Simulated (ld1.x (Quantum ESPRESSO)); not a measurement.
## PBE TM dataset for Fm (Z = 100), scalar-relativistic all-electron reference.

* Element: Fm
* Generator: ld1.x (Quantum ESPRESSO) 7.5
* Type: norm-conserving Troullier–Martins (Kleinman–Bylander form)
* Functional: PBE
* Relativity: scalar-relativistic
* Frozen core: [Xe] 4f14 5d10
* Valence charge: 22
* Reference configuration: 5f11 6s2 6p6 6d1 7s2 7p0
* Partial waves: 6p (bound): rc 1.40 bohr; 6d (bound): rc 2.25 bohr; 5f (bound): rc 0.90 bohr; 6s (bound): rc 1.30 bohr
* Local potential: the s channel
* Core correction: Bessel-smoothed model core inside 0.55 bohr

Occupied shells without a wave of their own: 7s. They enter only through the test configuration that unscreens the potential, and ld1.x also counts them in the model core charge.

All-electron outer shells of the reference configuration (PBE, scalar-relativistic, ld1.x):

| shell | level (eV) | outermost node (bohr) | outermost maximum (bohr) |
| --- | --- | --- | --- |
| 5p | -288.03 | 0.36 | 0.61 |
| 5d | -142.21 | 0.37 | 0.68 |
| 6s | -64.33 | 0.66 | 1.13 |
| 6p | -28.20 | 0.76 | 1.38 |
| 5f | -9.73 | 0.37 | 0.81 |
| 7s | -4.88 | 1.48 | 3.03 |
| 6d | -1.60 | 0.90 | 2.16 |
| 7p | -1.10 | 1.94 | 4.69 |

Question: Estimate the cutoffs (Ry, on a coarse ladder) from which the occupation-weighted sum of valence levels, in a spherical-Bessel basis at the reference potential, stays within 10 and 1 mRy of its value at 400 Ry.

Answer: 260 Ry and over 300 Ry.

Question: What does a ghost test show?

Answer: No extra level below or beside the all-electron valence levels (p, d, f, s tested).

Question: Which valence shell sets the plane-wave cutoff?

Answer: 5f: its level needs 230 Ry to come within 1 mRy, against 140 Ry for 6s.

Its largest configuration-test error is -926 meV (5f12 6s2 6p6 6d0 7s0 7p0). 2 of 7 tests not solved or not reliable. Not counted: 5f12 6s2 6p6 6d0 7s0 7p2 (solver errors, printed error -8.6 eV).

ld1.x takes every shell without a wave as core, so the model core holds the 7s electrons as well and exchange and correlation see them twice. This cancels in the reference configuration, but the file is broken for other ones, and its errors say nothing about a proper core correction.

The run behind this took 3.3 s of wall time on one thread (processor not recorded).
